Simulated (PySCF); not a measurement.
chloroform (CHCl3), singlet, at a GFN2-xTB geometry; PySCF with CASSCF(8,7)/6-31G*.

Starting point, a job that works:

PySCF was given this input:
```python
from pyscf import gto, scf, mcscf
import numpy

mol = gto.Mole()
mol.atom = '''
    C    -0.00102295    0.00710830    0.48100116
    H    -0.00334391    0.02323614    1.57233262
    Cl    0.00925814    1.67396575   -0.11215631
    Cl    1.44662035   -0.84673105   -0.07184825
    Cl   -1.45532076   -0.83111035   -0.07825071
'''
mol.basis = '6-31g*'
mol.verbose = 3
mol.build()

mf = scf.RHF(mol)
mf.kernel()
mc = mcscf.CASSCF(mf, 7, 8)
mc.fix_spin_(ss=0.0)
mc.kernel()
occ = numpy.linalg.eigvalsh(mc.fcisolver.make_rdm1(mc.ci, mc.ncas, mc.nelecas))[::-1]
ss = mc.fcisolver.spin_square(mc.ci, mc.ncas, mc.nelecas)[0]
print('natural occupations', occ.round(4), ' <S^2>', round(ss, 4))
```

It converges to -1416.93210 Eh.

Edit:
```diff
 mf.kernel()
-mc = mcscf.CASSCF(mf, 7, 8)
+mc = mcscf.CASSCF(mf, 71, 8)
 mc.fix_spin_(ss=0.0)
```

**Question.** Predict the outcome of the edited job.

**Answer.** The active space reaches past the basis. The run stops with an error: `AssertionError`.

Edit:
```diff
 mf.kernel()
-mc = mcscf.CASSCF(mf, 7, 8)
+mc = mcscf.CASSCF(mf, 7, 9)
 mc.fix_spin_(ss=0.0)
```

**Question.** What happens when this is run?

**Answer.** The active electrons leave an odd number for the core. The run stops with an error: `AssertionError`.
